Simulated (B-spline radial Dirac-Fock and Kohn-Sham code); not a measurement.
**Core-level shifts of einsteinium with charge state**

These are calculated numbers from a B-spline atomic structure program; the model is Dirac-Fock (average of configuration) total-energy differences with a finite nucleus, the Breit interaction including its frequency dependence, and self-energy and vacuum-polarisation corrections. Each ion is free and in its tabulated ground configuration. The model has no electron correlation.

Reference: Es³⁹⁺, [Kr] 4d10 4f14, with 2s 28176.5 eV, 2p1/2 27254.7 eV, 3d5/2 5716.4 eV, 4p1/2 2977.4 eV, 4d5/2 2240.9 eV, Kα1 (K-L3) 118040.1 eV, Kβ1 (K-M3) 133198.1 eV, Lα1 (L3-M5) 16050.0 eV. Shifts from it, in eV (a dash: the subshell is empty, belongs to an open shell averaged over j, or its hole state is left out as unreliable):

| ion | configuration | 2s | 2p1/2 | 3d5/2 | 4p1/2 | 4d5/2 | Kα1 | Kβ1 | Lα1 |
| --- | --- | --- | --- | --- | --- | --- | --- | --- | --- |
| Es⁴⁰⁺ | [Kr] 4d10 4f13 | +85.9 | +85.5 | +85.6 | +73.9 | +69.7 | -1.74 | -1.07 | +0.34 |
| Es⁴¹⁺ | [Kr] 4d10 4f12 | +173.3 | +172.5 | +172.7 | +148.7 | +140.2 | -3.52 | -2.03 | +0.78 |
| Es⁴²⁺ | [Kr] 4d10 4f11 | +262.2 | +261.0 | +261.0 | +224.4 | +211.6 | -5.35 | -2.90 | +1.34 |
| Es⁴³⁺ | [Kr] 4d10 4f10 | +352.6 | +350.9 | +350.8 | +301.0 | +283.9 | -7.23 | -3.65 | +2.02 |
| Es⁴⁴⁺ | [Kr] 4d10 4f9 | +444.4 | +442.3 | +441.9 | +378.4 | +357.0 | -9.16 | -4.29 | +2.82 |
| Es⁴⁵⁺ | [Kr] 4d10 4f8 | +537.7 | +535.2 | +534.3 | +456.7 | +430.9 | -11.13 | -4.81 | +3.75 |
| Es⁴⁶⁺ | [Kr] 4d10 4f7 | +632.5 | +629.5 | +628.1 | +535.9 | +505.8 | -13.15 | -5.19 | +4.81 |
| Es⁴⁷⁺ | [Kr] 4d10 4f6 | +728.8 | +725.3 | +723.3 | +615.9 | +581.4 | -15.22 | -5.43 | +6.01 |

Over this range L1 (2s) moves by +728.8 eV and Kα1 by -15.2 eV: a line is a difference of two levels that shift in the same direction.
